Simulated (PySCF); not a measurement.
# Static response to an electric field

Compound: (H2Al-mu-SeMe)2, C2H10Al2Se2.
Structure used (PBE0-D3(BJ)/def2-SVP), in Å, numbered top down from 1:
```
atom  x, y, z in Å
Al1   -0.755   -1.189    1.501
H2    -1.774   -2.355    1.849
H3     0.222   -0.430    2.504
Se4    0.665   -1.982   -0.398
C5     2.091   -0.634   -0.289
Al6   -1.010   -0.634   -1.668
H7    -0.188    0.454   -2.495
H8    -2.114   -1.630   -2.220
Se9   -2.020    0.575    0.271
C10   -0.723    2.043    0.433
H11    3.041   -1.154   -0.456
H12    2.090   -0.174    0.707
H13    1.940    0.128   -1.064
H14   -1.295    2.957    0.633
H15   -0.039    1.840    1.266
H16   -0.166    2.151   -0.507
```

Level: PBE0/def2-SVPD (PySCF), static field, nuclei fixed, core orbitals frozen in the response. The polarisability tensor in these axes (au):

```
x   139.19  -5.03  -1.28
y    -5.03 138.90   1.08
z    -1.28   1.08 135.50
```

What are the eigenvalues, a third of the trace, and Δα (Δα² = ½Σ(αi − αj)² over the three pairs)?

Principal values 134.01, 135.19 and 144.39 au; mean 137.86 au = 20.43 Å³ = 22.73 × 10⁻⁴⁰ C²·m²/J; Δα = 9.84 au (7 % of the mean).

What is the dipole moment, and where does it point?

(2.23, 2.29, 0.22) D, 3.20 D in size, pointing from the negative to the positive side. Measured along this direction, the outermost atoms are H2 and H8 at the negative end and H16, H12, H15 and H13 at the positive end.

What would n − 1 = 2πNα be for an ideal gas of these molecules at 298.15 K and 1 atm, electronic part alone?

N = p/kT = 2.4615 × 10¹⁹ cm⁻³, so n − 1 = 2π × N × 20.43 × 10⁻²⁴ cm³ = 3160 × 10⁻⁶ at long wavelengths, for an ideal gas.

What molar refraction does this α imply?

Lorentz–Lorenz: R = (4π/3)N_A α = 2.5225 cm³/(mol·Å³) × 20.43 Å³ = 51.5 cm³/mol, in the limit of long wavelengths.

Find the Langevin capture rate constant for O2+ (31.990 u) meeting this molecule (247.874 u), k = 2.342 × 10⁻⁹ cm³/s × √(α in Å³ / reduced mass in u).

The reduced mass is 28.33 u, so k = 1.99 × 10⁻⁹ cm³/s. The formula leaves out the permanent dipole, which adds to the capture rate.

Form Σ f/ω² (atomic units) for the 15 lowest TDDFT singlets, given as eV and f, and set it beside the mean polarisability, which is this sum over all singlets: 5.61, 0.0008; 5.76, 0.0000; 5.89, 0.0000; 5.91, 0.0004; 6.11, 0.0000; 6.18, 0.0029; 6.30, 0.0000; 6.42, 0.0047; 6.50, 0.1094; 6.52, 0.0242; 6.65, 0.0000; 6.71, 0.0207; 6.75, 0.0001; 6.76, 0.0027; 6.78, 0.0152.

They add up to 3.14 au, 2.3 % of the 137.86 au; the largest single term is 1.92 au, from the state at 6.50 eV. Terms in order: 0.02, 0.00, 0.00, 0.01, 0.00, 0.06, 0.00, 0.08, 1.92, 0.42, 0.00, 0.34, 0.00, 0.04, 0.24 au. Higher excitations give the rest. The strengths listed sum to 0.181.

Orientational against electronic polarisability at 273 K (dilute gas, rigid molecules)?

In Gaussian units μ²/3kT = 90.40 Å³ against 20.43 Å³, a ratio of 4.43; the Debye molar polarisation (4π/3)N_A(α + μ²/3kT) is 279.6 cm³/mol, leaving out the vibrational part.

Geometry: PBE0-D3(BJ)/def2-SVP, one conformer, isolated molecule. The calculation is non-relativistic, for selenium too.

These values come from a run that also computed excited states. Time: 2.0 min wall (grids of density and orbitals included); peak memory 1.2 GiB. Hardware: one thread of an Arm Neoverse V1, shared host with 32 logical CPUs at a one-minute load of 12.
